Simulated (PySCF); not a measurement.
**What PySCF settings do for RaO**

Base input, run as `python input.py` with PySCF 2.14:

```python
from pyscf import gto, dft

mol = gto.M(
    atom='Ra 0 0 0; O 0 0 2.642',
    basis='cc-pvdz-dk',
    charge=0,
    spin=0,
    symmetry=True,
    verbose=3,
)
mf = dft.RKS(mol, xc='blyp')
mf = mf.sfx2c1e()
mf.kernel()
mf.analyze()
print('orbital energies (hartree):', mf.mo_energy[..., max(0, mol.nelec[1]-3):mol.nelec[0]+3].round(4))
```

Base result: E(SCF) = -25065.792665 Eh, μz(SCF) = -8.26 D. Stability towards an unrestricted solution was not tested. The bond length is a typed value, not an optimised one.

Wall time 29 s on one thread of a shared host.

Each row names what differs from the base; energies in brackets are changes from the base.

```tsv
change	result
functional: blyp → b3pw91	E(SCF) = -25065.066011 Eh, μz(SCF) = -9.54 D
geometry: bond 2.642 → bond 0.1 [unsound on purpose]	not converged: SCF
geometry: bond 2.642 → bond 3.302	not converged: SCF
electric field along z (a.u.): none → 0.001; point-group symmetry: on → off	E(SCF) = -25065.789498 Eh (+0.0862 eV), μz(SCF) = -7.84 D
```
